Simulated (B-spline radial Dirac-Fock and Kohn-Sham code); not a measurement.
## Scattering functions of Am⁵⁶⁺

System: Am⁵⁶⁺, configuration [Kr] 4d3.

Level of theory: Dirac-Fock orbitals of the configuration average with a finite nucleus; a radial atomic solver. f₀ is the Fourier transform of the spherical electron density, S the Waller-Hartree incoherent function, and s = sin θ/λ.

| s (Å⁻¹) | f₀ | S |
| --- | --- | --- |
| 0 | 39.000 | 0.000 |
| 0.04 | 38.983 | 0.016 |
| 0.05 | 38.973 | 0.025 |
| 0.06 | 38.961 | 0.036 |
| 0.08 | 38.931 | 0.063 |
| 0.1 | 38.892 | 0.099 |
| 0.13 | 38.818 | 0.166 |
| 0.16 | 38.725 | 0.251 |
| 0.2 | 38.572 | 0.390 |
| 0.26 | 38.282 | 0.652 |
| 0.33 | 37.854 | 1.033 |
| 0.41 | 37.256 | 1.560 |
| 0.52 | 36.261 | 2.415 |
| 0.66 | 34.751 | 3.668 |
| 0.84 | 32.521 | 5.434 |
| 1.07 | 29.435 | 7.749 |
| 1.35 | 25.717 | 10.441 |
| 1.71 | 21.540 | 13.549 |
| 2.17 | 17.548 | 16.914 |
| 2.75 | 14.155 | 20.237 |
| 3.48 | 11.054 | 23.396 |
| 4.41 | 8.036 | 26.560 |
| 5.59 | 5.820 | 29.619 |

f₀ starts at the number of electrons, 39, and has fallen to half at s ≈ 1.95 Å⁻¹. The sum of ⟨r²⟩ over the electrons is 1.465 bohr².

Values without a named source are computed, but for edge energies of neutral atoms, which are taken from tables.
